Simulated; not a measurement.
```yaml
crystal:
  periodic: [false, false, false]
  atoms:
    - {symbol: W, position_ang: [-0.084527, -0.416761, -0.056619]}
    - {symbol: C, position_ang: [0.355276, -0.049123, 2.315516]}
    - {symbol: C, position_ang: [1.649850, 0.467857, 2.831253]}
    - {symbol: C, position_ang: [-0.728486, 0.741112, 1.826010]}
    - {symbol: C, position_ang: [-1.755955, -0.169118, 1.389693]}
    - {symbol: C, position_ang: [-1.265661, -1.518281, 1.504808]}
    - {symbol: C, position_ang: [0.037433, -1.401191, 2.082525]}
    - {symbol: H, position_ang: [2.145683, -0.275744, 3.469626]}
    - {symbol: H, position_ang: [1.500987, 1.392016, 3.407207]}
    - {symbol: H, position_ang: [2.306700, 0.688023, 1.973293]}
    - {symbol: H, position_ang: [-0.811920, 1.822743, 1.914501]}
    - {symbol: H, position_ang: [-2.775207, 0.111519, 1.147310]}
    - {symbol: H, position_ang: [-1.818369, -2.441660, 1.347995]}
    - {symbol: H, position_ang: [0.731117, -2.227845, 2.227584]}
    - {symbol: C, position_ang: [0.197501, 0.605591, -2.255378]}
    - {symbol: C, position_ang: [1.457506, 1.263149, -2.690302]}
    - {symbol: C, position_ang: [-0.110971, -0.762396, -2.387722]}
    - {symbol: C, position_ang: [-1.373737, -1.053220, -1.781674]}
    - {symbol: C, position_ang: [-1.847491, 0.203710, -1.262836]}
    - {symbol: C, position_ang: [-0.846626, 1.213088, -1.495156]}
    - {symbol: H, position_ang: [1.280861, 2.317166, -2.948332]}
    - {symbol: H, position_ang: [1.891493, 0.749269, -3.559255]}
    - {symbol: H, position_ang: [2.180373, 1.220055, -1.857986]}
    - {symbol: H, position_ang: [0.567578, -1.506710, -2.801417]}
    - {symbol: H, position_ang: [-1.920219, -1.990729, -1.853376]}
    - {symbol: H, position_ang: [-2.846658, 0.391845, -0.885096]}
    - {symbol: H, position_ang: [-0.929408, 2.275059, -1.271336]}
    - {symbol: F, position_ang: [1.743338, 0.345935, -0.011372]}
    - {symbol: F, position_ang: [1.069529, -1.995350, -0.319445]}
basis:
  gaussian: {orbitals: def2-TZVP}
total_charge: 1
magnetization: {spin_polarized: true, initial_magnetization: 1}
hamiltonian: {xc: pbe0, dispersion: d4}
scf: {omitted_lower_state_checks: [starts]}
output: {orbitals: {seedname: orbitals}}
```

```sh
$ dft run in.yaml --threads 6 --pin off --events-out ev --progress --plain --max-ram 7833MiB
```

Does this run fit into the memory that it is given?

No. It has 558 basis functions, and the program plans for 11 GiB where 8 GiB are given.

Run time: the PBE0-D4/def2-TZVP single point behind this (29 atoms in its input) lasted 6.5 s of wall time on 6 threads of Intel Xeon 6975P-C. The host was shared, so the time is rough. The program was a development build.
